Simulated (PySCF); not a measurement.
An excited-state job on `C[C](C)(C)[GeH2][Br]`.

Computed with TDDFT PBE0/def2-SVPD, vertical, gas phase, core orbitals frozen in the response (PySCF 2.14.0, density-fitted response routines). Geometry: GFN2-xTB. A driver script takes a list of jobs; this job's settings line and coordinates (Å) are shown.

Input:
```
{"job": {"kind": "uv", "xc": "PBE0", "basis": "def2-SVPD", "nstates": 8, "ntriplets": 3}, "charge": 0, "multiplicity": 1}
C     -0.298557    -0.648433    -1.465580
C     -0.115232     0.072538    -0.135834
C     -1.448817     0.180422     0.593130
C      0.474454     1.458629    -0.365259
Ge     1.169917    -1.020709     0.987394
Br     1.517659    -0.024063     3.013841
H     -0.708170    -1.646815    -1.312865
H      0.651919    -0.742930    -1.990422
H     -0.985110    -0.092513    -2.103274
H     -1.329270     0.692598     1.548488
H     -1.868106    -0.809074     0.780502
H     -2.163501     0.744445    -0.005548
H      1.441260     1.390066    -0.865919
H     -0.189794     2.053888    -0.991037
H      0.609979     1.985200     0.580146
H      2.563352    -1.163693     0.390364
H      0.671018    -2.417527     1.331962
```

Output:
```
coarse grid: 62664 points
cycle   1  E = -4808.7648088027  dE = -1.354e+00  |g| = 5.431e-01  |ddm| = 8.972e+00
cycle   2  E = -4808.7407986764  dE =  2.401e-02  |g| = 6.510e-01  |ddm| = 2.367e+00
cycle   3  E = -4808.8223333297  dE = -8.153e-02  |g| = 5.999e-02  |ddm| = 1.289e+00
cycle   4  E = -4808.8230212079  dE = -6.879e-04  |g| = 2.337e-02  |ddm| = 1.609e-01
cycle   5  E = -4808.8231464224  dE = -1.252e-04  |g| = 7.190e-03  |ddm| = 5.252e-02
cycle   6  E = -4808.8231571130  dE = -1.069e-05  |g| = 1.517e-03  |ddm| = 2.393e-02
cycle   7  E = -4808.8231578037  dE = -6.906e-07  |g| = 2.948e-04  |ddm| = 5.232e-03
final grid: 130040 points
cycle   8  E = -4808.8230811415  dE = -2.338e-07  |g| = 3.847e-04  |ddm| = 2.128e-02
cycle   9  E = -4808.8230811226  dE =  1.894e-08  |g| = 4.801e-04  |ddm| = 2.530e-03
cycle  10  E = -4808.8230811780  dE = -5.544e-08  |g| = 4.710e-05  |ddm| = 9.236e-04
cycle  11  E = -4808.8230811785  dE = -5.293e-10  |g| = 1.445e-05  |ddm| = 1.710e-04
converged SCF energy = -4808.8230811785

Static polarisability (au): isotropic 102.319, principal 90.153 97.639 119.166

Singlet excitations
state   eV       nm        f      main configurations
  1   6.1766    200.7   0.03856   H->L 0.96
  2   6.3568    195.0   0.01691   H-1->L 0.97
  3   7.0224    176.6   0.00676   H->L+1 0.95
  4   7.1865    172.5   0.01803   H-2->L 0.82, H->L+2 0.12
  5   7.3147    169.5   0.00123   H-1->L+1 0.93
  6   7.5077    165.1   0.12004   H->L+2 0.80, H-2->L 0.09
  7   7.5403    164.4   0.00009   H-1->L+2 0.92
  8   7.9158    156.6   0.05492   H->L+3 0.90

Triplet excitations (Tamm-Dancoff, eV): 5.7572 5.9253 6.6011
```

The SCF starts on a coarse grid where the log names one; the energy can jump when the final grid takes over, and dE then counts from the start density on the new grid. H and L stand for HOMO and LUMO; the number after each pair is its weight.

Problem. Give the mean polarisability as a volume in Å³, and the ratio of the largest to the smallest principal value.

Solution. 102.319 au × 0.148185 = 15.16 Å³; 119.166/90.153 = 1.32.

Problem. Give S1 in cm⁻¹ and kJ/mol.

Solution. 6.1766 eV × 8065.54 = 49818 cm⁻¹; × 96.485 = 596.0 kJ/mol.

In short: HOMO -7.72 eV, LUMO -0.28 eV; lowest singlet 6.18 eV; lowest triplet 5.76 eV (Tamm–Dancoff); mean polarisability 102.3 au.

 The PBE0/def2-SVPD calculation is non-relativistic and has no spin–orbit coupling, an omission that weighs most on bromine and germanium.

Hardware: one thread, Arm Neoverse V1, shared host. Cost: 71 s of wall time.
Labels such as C1 count atoms from 1, the log's own numbers from 0.
